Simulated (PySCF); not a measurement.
C₃H₈, charge +1, doublet, at a GFN2-xTB geometry (a state made from the parent by changing its charge; the spin is typed, not shown lowest); PySCF with SVWN5/def2-SV(P).

A correct input:

PySCF was given this input:
```python
from pyscf import gto, scf, dft

mol = gto.Mole()
mol.atom = '''
C 
C  1 1.488324
C  2 1.488324 1 118.242955
H  1 1.089122 2 111.860261 3 -166.424930
H  1 1.094940 4 111.365679 2 -126.525724
H  1 1.101507 4 105.869882 5 -111.228291
H  2 1.113216 1 108.969233 4 65.638277
H  2 1.113216 7 96.509166 1 114.873844
H  3 1.089122 2 111.860261 8 65.638277
H  3 1.094940 9 111.365679 2 -126.525724
H  3 1.101507 9 105.869882 10 -111.228291
'''
mol.basis = 'def2-sv(p)'
mol.charge = 1
mol.spin = 1
mol.verbose = 3
mol.build()

mf = dft.UKS(mol)
mf.xc = 'lda,vwn'
mf.kernel()
```

It converges to -117.48362 Eh.

Edit:
```diff
 mol.charge = 1
-mol.spin = 1
+mol.spin = 2
 mol.build()
```

What does the program do after this edit?

spin was given the multiplicity 2S+1, but PySCF reads 2S. The run stops with an error: `RuntimeError: Electron number 25 and spin 2 are not consistent`.

Edit:
```diff
 mol.basis = 'def2-sv(p)'
-mol.charge = 1
+mol.charge = 2
 mol.spin = 1
```

What happens when this is run?

The charge was typed as 2. The run stops with an error: `RuntimeError: Electron number 24 and spin 1 are not consistent`.

Edit:
```diff
 H  1 1.089122 2 111.860261 3 -166.424930
-H  1 1.094940 4 111.365679 2 -126.525724
+H  1 111.365679 4 1.094940 2 -126.525724
 H  1 1.101507 4 105.869882 5 -111.228291
```

What happens when this is run?

Distance and angle are swapped in row 5. The run doesn't converge: `SCF not converged.`.
